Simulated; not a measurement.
The numbers below are computed, except where a source is named.
Valence configurations of Th IV (all share [Rn]). Code: a radial shooting solver on a logarithmic mesh with Libxc functionals. Model: scalar-relativistic Kohn-Sham, r2SCAN, spin-unpolarised, spherical densities, finite nucleus; meta-GGA in the generalised Kohn-Sham scheme; Fermi nuclear charge, rms radius 5.7848 fm. Energies are relative to 5f1; eigenvalues in eV.

valence	E (eV)	e(5f)	e(6d)	e(7p)	e(7s)
5f1	0.000	-22.011	-	-	-
5f0.5 7s0.5	1.465	-24.547	-	-	-21.102
6d1	2.097	-	-22.387	-	-
7s1	3.544	-	-	-	-22.344
5f0.5 7p0.5	4.143	-25.128	-	-16.118	-
7p1	9.164	-	-	-17.283	-

NIST lists [Rn] 5f1 as the ground configuration; this level of theory agrees among the configurations tried. The energies are those of spherical spin-averaged densities, not of single terms.

Timing: 6 timed runs behind this took 0.17 to 0.21 s of wall time each (median 0.2 s), on one thread (processor not recorded).
